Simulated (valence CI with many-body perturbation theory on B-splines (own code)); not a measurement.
**Md⁸⁸⁺: electric-dipole lines**

Computed by valence CI with perturbative core correlation (CI+MBPT): three valence electrons over a frozen Dirac-Fock core [Ne], radial functions for each j: 11 s, 11 p, 10 d, 8 f, 5 g, 2 h, with the one-electron correlation potential Σ1 (screened to all orders), the two-electron term Σ2, the three-electron term Σ3, Breit, model QED; selected single and double excitations, second order for the rest, scaled by the run's own slope (own B-spline code, finite nucleus).

The last digits are not significant, and no measured levels were compared; by estimate large intervals hold to a few tenths of a per cent, small ones and those within an open d or f shell to about a per cent.

Lines 1 to 50 of 578 in falling wavelength, among levels below 7656.6 eV, chosen from the strongest by gf and those to the six lowest levels. Wavelengths and rates use the calculated energies. Electric multipoles are in the length gauge, E1 and E2 with the static RPA response of the core. Weak lines are less certain than strong ones. Lines between different terms over intervals too small for the method are left out, as are lines whose strength nearly cancels. The highest levels of a list are the least certain.

Levels are named by their leading jj configuration (3d3/2^4 stands for four electrons in 3d with j = 3/2), which in mixed levels can hold well under half, so a name can repeat and another be missing. Letters in brackets count levels of one name in rising energy.

| λ vac (Å) | Upper | Lower | A (s⁻¹) | S (a.u.) with core polarisation | S without |
| --- | --- | --- | --- | --- | --- |
| 107.0 | (3s 3p1/2 4p1/2) J=3/2 | (3s 3p1/2 4s) J=3/2 | 1.44e+10 | 3.48e-02 | 3.49e-02 |
| 87.02 | (3s 3p1/2 4p1/2) J=1/2 [b] | (3s 3p1/2 4s) J=3/2 | 4.05e+10 | 2.63e-02 | 2.64e-02 |
| 52.45 | (3s 3p1/2 3p3/2) J=3/2 [a] | (3s^2 3p3/2) J=3/2 | 3.95e+09 | 1.12e-03 | 1.14e-03 |
| 47.72 | (3s 3p1/2 3d3/2) J=3/2 [a] | (3s 3p1/2 3p3/2) J=3/2 [b] | 2.19e+09 | 4.71e-04 | 4.75e-04 |
| 46.82 | (3s 3p1/2 3p3/2) J=5/2 | (3s^2 3p3/2) J=3/2 | 3.65e+10 | 1.11e-02 | 1.12e-02 |
| 46.62 | (3s 3p1/2 3d5/2) J=7/2 | (3s^2 3d5/2) J=5/2 | 5.25e+10 | 2.10e-02 | 2.12e-02 |
| 45.76 | (3p1/2 3d3/2 3d5/2) J=9/2 | (3s 3d3/2 3d5/2) J=7/2 [a] | 3.50e+10 | 1.66e-02 | 1.68e-02 |
| 45.71 | (3p1/2 3d5/2^2) J=9/2 | (3s 3d5/2^2) J=7/2 | 7.02e+10 | 3.31e-02 | 3.35e-02 |
| 44.78 | (3p1/2 3d5/2^2) J=5/2 | (3s 3d5/2^2) J=3/2 | 6.01e+10 | 1.60e-02 | 1.62e-02 |
| 44.05 | (3s 3p1/2 3d3/2) J=3/2 [a] | (3s 3p1/2 3p3/2) J=5/2 | 4.80e+09 | 8.10e-04 | 8.20e-04 |
| 43.37 | (3s 3p1/2^2) J=1/2 | (3s^2 3p1/2) J=1/2 | 9.39e+10 | 7.56e-03 | 7.65e-03 |
| 43.29 | (3s 3p1/2 3p3/2) J=3/2 [b] | (3s^2 3p3/2) J=3/2 | 5.90e+10 | 9.44e-03 | 9.55e-03 |
| 42.67 | (3s 3p1/2 3d3/2) J=5/2 | (3s 3p1/2 3p3/2) J=3/2 [b] | 2.68e+10 | 6.17e-03 | 6.24e-03 |
| 42.44 | (3p1/2^2 3p3/2) J=3/2 | (3s 3p1/2 3p3/2) J=3/2 [b] | 8.29e+10 | 1.25e-02 | 1.27e-02 |
| 42.36 | (3p1/2 3d5/2^2) J=3/2 | (3s 3d5/2^2) J=5/2 | 9.28e+10 | 1.39e-02 | 1.41e-02 |
| 41.99 | (3p1/2^2 3d5/2) J=5/2 | (3s 3p1/2 3d5/2) J=3/2 | 7.17e+10 | 1.57e-02 | 1.59e-02 |
| 41.66 | (3p1/2 3d5/2^2) J=5/2 | (3s 3d5/2^2) J=5/2 | 6.58e+10 | 1.41e-02 | 1.43e-02 |
| 41.63 | (3p1/2 3p3/2 3d3/2) J=5/2 [a] | (3s 3p3/2 3d3/2) J=5/2 [a] | 6.69e+10 | 1.43e-02 | 1.45e-02 |
| 41.60 | (3p1/2 3p3/2 3d5/2) J=3/2 [a] | (3s 3p3/2 3d5/2) J=5/2 [a] | 8.95e+10 | 1.27e-02 | 1.29e-02 |
| 41.58 | (3p1/2 3d5/2^2) J=7/2 | (3s 3d5/2^2) J=9/2 | 9.16e+10 | 2.60e-02 | 2.63e-02 |
| 41.41 | (3p1/2^2 3d5/2) J=5/2 | (3s 3p1/2 3d5/2) J=5/2 [b] | 7.47e+10 | 1.57e-02 | 1.59e-02 |
| 41.40 | (3p1/2 3d3/2 3d5/2) J=7/2 [b] | (3s 3d3/2 3d5/2) J=9/2 | 8.30e+10 | 2.33e-02 | 2.35e-02 |
| 40.93 | (3p1/2^2 4p1/2) J=1/2 | (3s 3p1/2 4p1/2) J=3/2 | 1.87e+11 | 1.26e-02 | 1.28e-02 |
| 40.38 | (3p1/2 3d5/2^2) J=9/2 | (3s 3d5/2^2) J=9/2 | 5.84e+10 | 1.90e-02 | 1.92e-02 |
| 40.02 | (3s 3p1/2 3d3/2) J=3/2 [a] | (3s 3p1/2 3p3/2) J=3/2 [a] | 2.15e+10 | 2.72e-03 | 2.75e-03 |
| 39.98 | (3s 3p1/2 3p3/2) J=1/2 | (3s^2 3p3/2) J=3/2 | 7.01e+10 | 4.42e-03 | 4.47e-03 |
| 39.92 | (3p1/2 3p3/2^2) J=3/2 | (3s 3p3/2^2) J=5/2 | 1.11e+11 | 1.40e-02 | 1.41e-02 |
| 39.82 | (3p1/2^2 3d3/2) J=3/2 | (3p1/2^2 3p3/2) J=3/2 | 9.98e+10 | 1.24e-02 | 1.26e-02 |
| 39.78 | (3p1/2 3p3/2 3d5/2) J=5/2 [b] | (3s 3p3/2 3d5/2) J=7/2 [a] | 7.38e+10 | 1.38e-02 | 1.39e-02 |
| 39.71 | (3s 3p1/2 3d3/2) J=5/2 | (3s 3p1/2 3p3/2) J=5/2 | 1.89e+10 | 3.50e-03 | 3.53e-03 |
| 39.62 | (3p1/2^2 3d3/2) J=3/2 | (3s 3p1/2 3d3/2) J=5/2 | 1.53e+11 | 1.88e-02 | 1.90e-02 |
| 39.52 | (3p1/2^2 3p3/2) J=3/2 | (3s 3p1/2 3p3/2) J=5/2 | 1.25e+11 | 1.53e-02 | 1.55e-02 |
| 39.45 | (3p1/2 3p3/2 3d5/2) J=7/2 [a] | (3s 3p3/2 3d5/2) J=9/2 | 1.07e+11 | 2.59e-02 | 2.62e-02 |
| 39.44 | (3p1/2 3p3/2 3d3/2) J=5/2 [b] | (3s 3p3/2 3d3/2) J=7/2 | 1.11e+11 | 2.02e-02 | 2.05e-02 |
| 39.39 | (3p1/2^2 3d5/2) J=5/2 | (3s 3p1/2 3d5/2) J=7/2 | 1.40e+11 | 2.54e-02 | 2.57e-02 |
| 38.73 | (3p1/2 3p3/2 3d5/2) J=9/2 | (3s 3p3/2 3d5/2) J=9/2 | 7.46e+10 | 2.14e-02 | 2.17e-02 |
| 37.60 | (3p1/2 3d3/2 3d5/2) J=9/2 | (3p1/2 3p3/2 3d5/2) J=9/2 | 6.03e+10 | 1.58e-02 | 1.60e-02 |
| 37.09 | (3s 3p1/2 3d3/2) J=1/2 | (3s 3p1/2 3p3/2) J=3/2 [b] | 6.49e+09 | 3.27e-04 | 3.32e-04 |
| 36.23 | (3p1/2^2 3p3/2) J=3/2 | (3s 3p1/2 3p3/2) J=3/2 [a] | 1.89e+10 | 1.78e-03 | 1.80e-03 |
| 34.85 | (3s 3p1/2 3d3/2) J=3/2 [b] | (3s 3p1/2 3p3/2) J=3/2 [b] | 2.20e+09 | 1.84e-04 | 1.86e-04 |
| 34.54 | (3s^2 3d3/2) J=3/2 | (3s^2 3p3/2) J=3/2 | 4.37e+08 | 3.55e-05 | 3.65e-05 |
| 32.86 | (3s 3p1/2 3d3/2) J=3/2 [b] | (3s 3p1/2 3p3/2) J=5/2 | 3.14e+10 | 2.20e-03 | 2.22e-03 |
| 32.26 | (3s 3p1/2 3d3/2) J=1/2 | (3s 3p1/2 3p3/2) J=3/2 [a] | 1.20e+10 | 3.98e-04 | 4.02e-04 |
| 20.56 | (3p3/2 3d5/2^2) J=5/2 [a] | (3p3/2^2 3d5/2) J=3/2 | 3.96e+11 | 1.02e-02 | 1.03e-02 |
| 20.55 | (3p1/2 3d5/2^2) J=9/2 | (3s 3d3/2 3d5/2) J=7/2 [b] | 2.01e+11 | 8.63e-03 | 8.70e-03 |
| 19.98 | (3p1/2 3p3/2 3d5/2) J=9/2 | (3s 3p3/2 3d3/2) J=7/2 | 1.59e+11 | 6.24e-03 | 6.30e-03 |
| 19.98 | (3s 3p3/2 3d5/2) J=3/2 [a] | (3s 3p3/2^2) J=3/2 | 5.12e+11 | 8.06e-03 | 8.13e-03 |
| 19.81 | (3s 3d5/2^2) J=5/2 | (3s 3p3/2 3d5/2) J=3/2 [b] | 3.86e+11 | 8.90e-03 | 8.97e-03 |
| 19.68 | (3s 3d5/2^2) J=9/2 | (3s 3p3/2 3d5/2) J=7/2 [b] | 3.78e+11 | 1.42e-02 | 1.44e-02 |
| 19.64 | (3d3/2 3d5/2^2) J=7/2 [a] | (3p3/2 3d3/2 3d5/2) J=5/2 [c] | 8.12e+11 | 2.43e-02 | 2.45e-02 |

A run of the calculation behind this took 65 s (wall time) on one thread of Arm Neoverse V1. The host was shared, so the time is rough.
